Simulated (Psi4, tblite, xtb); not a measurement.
Two rigid molecules brought together: CrO3 ··· CO (SMILES [O]=[Cr](=[O])=[O] and [C-]#[O+]). Monomers: optimised at B3LYP-D3(BJ) (def2-TZVP), held rigid. Orientation: lowest of the rigid-body minima from ten starts at GFN2-xTB (searched outside a hard wall at short contacts). Only R, the distance of the centres of mass, is varied, so the lowest point isn't the relaxed dimer. The shortest distances reach bonding range, where SAPT0 and rigid monomers are unreliable.

Levels of theory: GFN2-xTB (tblite); GFN1-xTB (xtb); wB97X-D/def2-TZVP, counterpoise-corrected (Psi4).

Interaction energies in kJ/mol:

| R / Å | GFN2-xTB | GFN1-xTB |
|---|---|---|
| 2.67 | -288.71 | -258.84 |
| 2.88 | -260.64 | -243.76 |
| 3.05 | -230.46 | -222.77 |
| 3.40 | -173.97 | -178.19 |
| 3.65 | -140.62 | -150.44 |
| 4.20 | -81.16 | -96.52 |
| 4.86 | -35.80 | -52.95 |
| 5.87 | -9.18 | -28.15 |
| 7.14 | -2.92 | -23.92 |

Problem. Predict the corresponding wB97X-D/def2-TZVP column.

Solution. 2.67: -84.35; 2.88: -93.11; 3.05: -81.96; 3.40: -52.58; 3.65: -36.92; 4.20: -17.71; 4.86: -7.90; 5.87: -2.86; 7.14: -1.05 (kJ/mol).
